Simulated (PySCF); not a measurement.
Cost against size for one kind of job: GIAO PBE0/pcSseg-1 NMR shielding, non-relativistic, gas phase (PySCF); work: shieldings, ring-centre shieldings, charges and field gradients. Hardware: one thread of an Arm Neoverse N1, on a shared host. Other jobs ran on the host; a repeat could differ by tens of per cent or more. Peak memory is the resident size of the whole Python process, interpreter and libraries included.

| species (SMILES) | atoms | electrons | basis functions | SCF cycles | wall time | peak memory |
| --- | --- | --- | --- | --- | --- | --- |
| Nc1ccnnc1S[SiH3] | 16 | 82 | 202 | 15 | 68 s | 0.93 GiB |
| C[C@@H](F)[C@H]1CC[Si@@H]1C | 21 | 72 | 208 | 12 | 66 s | 1.0 GiB |
| FC(F)C1=CCOBCB1 | 18 | 74 | 210 | 14 | 69 s | 0.86 GiB |
| BC[C@@H]1[C@H](B)[C@H]1C(Cl)Cl | 19 | 84 | 217 | 14 | 85 s | 1.0 GiB |
| C=C(F)BCC1CCCC1 | 24 | 76 | 240 | 14 | 1.9 min | 1.1 GiB |
| C/C(=C\Br)[SiH]1SCCS1 | 18 | 120 | 243 | 12 | ? | ? |

Question: Estimate the withheld figures.

Answer: `C/C(=C\Br)[SiH]1SCCS1`: 2.0 min, 1.1 GiB.
